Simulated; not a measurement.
All-electron atom: the antimony ion Sb10+ in [Ar] 3d10 4s2 4p5 4d5 5p1 (not the ground configuration). Calculated with a radial shooting solver on a logarithmic mesh with Libxc functionals: Dirac Kohn-Sham, PBE, spin-unpolarised, spherical densities, point nucleus; open shells fill j = l - 1/2 first.

Normalised radial functions P(r) = r R(r) (large component), r in bohr:

r           4p1/2    4d3/2    5p1/2
0.003336   0.0148   0.0001   0.0078
0.003821   0.0180   0.0002   0.0095
0.004343   0.0218   0.0002   0.0115
0.004976   0.0267   0.0003   0.0141
0.005701   0.0328   0.0005   0.0173
0.006531   0.0403   0.0006   0.0213
0.007483   0.0495   0.0009   0.0262
0.008573   0.0608   0.0013   0.0321
0.009822   0.0746   0.0019   0.0394
0.01125    0.0912   0.0027   0.0482
0.01289    0.1113   0.0039   0.0588
0.01477    0.1352   0.0056   0.0714
0.01692    0.1633   0.0080   0.0863
0.01939    0.1959   0.0114   0.1035
0.02221    0.2330   0.0161   0.1231
0.02545    0.2743   0.0226   0.1449
0.02916    0.3189   0.0316   0.1683
0.0334     0.3651   0.0439   0.1926
0.03827    0.4103   0.0605   0.2163
0.04384    0.4508   0.0824   0.2374
0.05023    0.4816   0.1111   0.2533
0.05755    0.4963   0.1478   0.2605
0.06593    0.4877   0.1937   0.2552
0.07494    0.4518   0.2458   0.2353
0.08585    0.3779   0.3108   0.1951
0.09836    0.2633   0.3840   0.1332
0.1127     0.1085   0.4624   0.0501
0.1291    -0.0794   0.5401  -0.0500
0.1479    -0.2850   0.6088  -0.1585
0.1695    -0.4845   0.6575  -0.2619
0.1942    -0.6470   0.6732  -0.3429
0.2224    -0.7386   0.6426  -0.3826
0.2548    -0.7288   0.5542  -0.3642
0.292     -0.5986   0.4014  -0.2783
0.3345    -0.3479   0.1856  -0.1274
0.3832    -0.0002  -0.0817   0.0706
0.4391     0.3980  -0.3781   0.2823
0.503      0.7849  -0.6724   0.4627
0.5763     1.0964  -0.9288   0.5644
0.6603     1.2808  -1.1125   0.5488
0.7564     1.3119  -1.1970   0.3989
0.8667     1.1992  -1.1728   0.1298
0.9929     0.9836  -1.0512  -0.2103
1.138      0.7235  -0.8615  -0.5502
1.293      0.4883  -0.6560  -0.8028
1.481      0.2856  -0.4454  -0.9452
1.697      0.1460  -0.2706  -0.9369
1.944      0.0641  -0.1450  -0.7997
2.228      0.0238  -0.0674  -0.5903
2.552      0.0073  -0.0266  -0.3744
2.924      0.0018  -0.0087  -0.2011
3.35       0.0003  -0.0023  -0.0897
3.838      0.0000  -0.0005  -0.0326
4.397      0.0000  -0.0001  -0.0094
5.037      0.0000  0.0000  -0.0021

4p1/2: eigenvalue -290.68 eV, 2 radial nodes at r = 0.122, 0.383 bohr, <r> = 0.783 bohr, 90 % of the charge inside 1.13 bohr. 4d3/2: eigenvalue -210.27 eV, 1 radial node at r = 0.368 bohr, <r> = 0.871 bohr, 90 % of the charge inside 1.29 bohr. 5p1/2: eigenvalue -129.06 eV, 3 radial nodes at r = 0.121, 0.366, 0.915 bohr, <r> = 1.62 bohr, 90 % of the charge inside 2.28 bohr.

The calculation behind this took 0.18 s (wall time) on one thread of Arm Neoverse N1. The host was shared with other jobs, which can slow a run.
